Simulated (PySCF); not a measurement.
In(Me)(SH)2, SMILES [CH3][In]([SH])[SH] (CH5InS2) (CAM-B3LYP/def2-SVP optimised geometry):

```
9

In    -0.024    -0.399     0.000
C      2.125    -0.399     0.000
H      2.501     0.229     0.819
H      2.492     0.007    -0.953
H      2.500    -1.422     0.125
S     -1.399     1.580     0.000
H     -0.353     2.434     0.001
S     -1.304    -2.434    -0.008
H     -2.501    -1.810    -0.011
```

Level of theory: CAM-B3LYP/def2-TZVP, def2 effective core potentials past Kr (PySCF 2.14.0).

What are the frontier orbital energies and the dipole moment?

HOMO-2 -9.31 eV, HOMO-1 -9.00 eV, HOMO -8.51 eV, LUMO -0.25 eV, LUMO+1 -0.14 eV; dipole moment 2.47 D.

On the same geometry PySCF with PBE/def2-TZVP, def2 effective core potentials past Kr gives HOMO-2 -6.95 eV, HOMO-1 -6.45 eV, HOMO -6.03 eV, LUMO -1.91 eV, LUMO+1 -1.76 eV; dipole moment 2.35 D.
